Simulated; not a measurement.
Gas-phase electronic energies from the program, PBE0-D4/def2-TZVP geometries. CCSD(T)/CBS is the MP2 limit (def2-TZVPP, def2-QZVPP) plus CCSD(T) − MP2 in def2-TZVPP, frozen cores. This one scheme is used for every species. DFT in def2-TZVPP. B3LYP here is the variant with VWN-RPA as its local correlation; programs differ in this. For Se outer-core shells are correlated without core-valence functions, which leaves a few kJ/mol of doubt a bond. Scalar relativity is left out up to krypton. Each species was taken in one conformer, which may not be the lowest.

Consider the formal exchange of groups at a B–O bond: `CBOCO` + `CNC=[Se]` → `CBNC=[Se]` + `COCO`.

```json
{"level": "PBE-D4", "ΔE (kcal/mol)": "12.5", "difference from CCSD(T)/CBS": "0.2"}
{"level": "r2SCAN-D4", "ΔE (kcal/mol)": "12.9", "difference from CCSD(T)/CBS": "0.6"}
{"level": "PBE0-D4", "ΔE (kcal/mol)": "12.7", "difference from CCSD(T)/CBS": "0.4"}
{"level": "B3LYP-D4", "ΔE (kcal/mol)": "12.5", "difference from CCSD(T)/CBS": "0.2"}
{"level": "ωB97X-V", "ΔE (kcal/mol)": "13.0", "difference from CCSD(T)/CBS": "0.7"}
{"level": "ωB97M-V", "ΔE (kcal/mol)": "13.1", "difference from CCSD(T)/CBS": "0.8"}
{"level": "B2PLYP", "ΔE (kcal/mol)": "12.7", "difference from CCSD(T)/CBS": "0.4"}
{"level": "PBE", "ΔE (kcal/mol)": "12.6", "difference from CCSD(T)/CBS": "0.3"}
{"level": "r2SCAN", "ΔE (kcal/mol)": "13.0", "difference from CCSD(T)/CBS": "0.7"}
{"level": "PBE0", "ΔE (kcal/mol)": "12.8", "difference from CCSD(T)/CBS": "0.5"}
{"level": "B3LYP", "ΔE (kcal/mol)": "12.6", "difference from CCSD(T)/CBS": "0.3"}
{"level": "HF/def2-TZVPP", "ΔE (kcal/mol)": "12.5", "difference from CCSD(T)/CBS": "0.2"}
{"level": "MP2/def2-TZVPP", "ΔE (kcal/mol)": "13.1", "difference from CCSD(T)/CBS": "0.8"}
{"level": "SCS-MP2/def2-TZVPP", "ΔE (kcal/mol)": "12.6", "difference from CCSD(T)/CBS": "0.3"}
{"level": "CCSD/def2-TZVPP", "ΔE (kcal/mol)": "12.1", "difference from CCSD(T)/CBS": "-0.2"}
{"level": "CCSD(T)/def2-TZVPP", "ΔE (kcal/mol)": "11.9", "difference from CCSD(T)/CBS": "-0.4"}
{"level": "HF/def2-QZVPP", "ΔE (kcal/mol)": "12.7", "difference from CCSD(T)/CBS": "0.4"}
{"level": "MP2/def2-QZVPP", "ΔE (kcal/mol)": "13.4", "difference from CCSD(T)/CBS": "1.1"}
{"level": "SCS-MP2/def2-QZVPP", "ΔE (kcal/mol)": "12.9", "difference from CCSD(T)/CBS": "0.6"}
{"level": "HF/CBS(def2)", "ΔE (kcal/mol)": "12.7", "difference from CCSD(T)/CBS": "0.4"}
{"level": "MP2/CBS(def2)", "ΔE (kcal/mol)": "13.5", "difference from CCSD(T)/CBS": "1.2"}
{"level": "CCSD/CBS(def2)", "ΔE (kcal/mol)": "12.5", "difference from CCSD(T)/CBS": "0.2"}
{"level": "CCSD(T)/CBS", "ΔE (kcal/mol)": "12.3", "difference from CCSD(T)/CBS": "0"}
```

Largest T1 diagnostic among the species: 0.017.

CCSD(T)/CBS has its own doubt, a few kJ/mol and more with outer-core shells, so smaller differences from it don't rank the levels.

Wall-clock times of runs on species here (9 to 12 atoms): PBE-D4/def2-TZVPP single point (4 runs), 1.9 to 2.6 s each on 2 to 4 threads; B3LYP-D4/def2-TZVPP single point (4 runs), 3.2 to 4.6 s each on 2 to 4 threads; wB97X-V/def2-TZVPP single point (4 runs), 5.5 to 8 s each on 2 to 4 threads; MP2/def2-QZVPP single point (3 runs), 17 to 31 s each on 4 threads; CCSD(T)/def2-QZVPP single point, 31 s on one NVIDIA H100 GPU, with 2 threads; PBE0-D4/def2-TZVP vibrational analysis (2 runs), 2.1 to 7.5 min each on 4 threads. They ran on various AMD EPYC, Arm Neoverse and Intel Xeon processors (where recorded). Some hosts and some GPUs were shared with other jobs. The program was a development build.
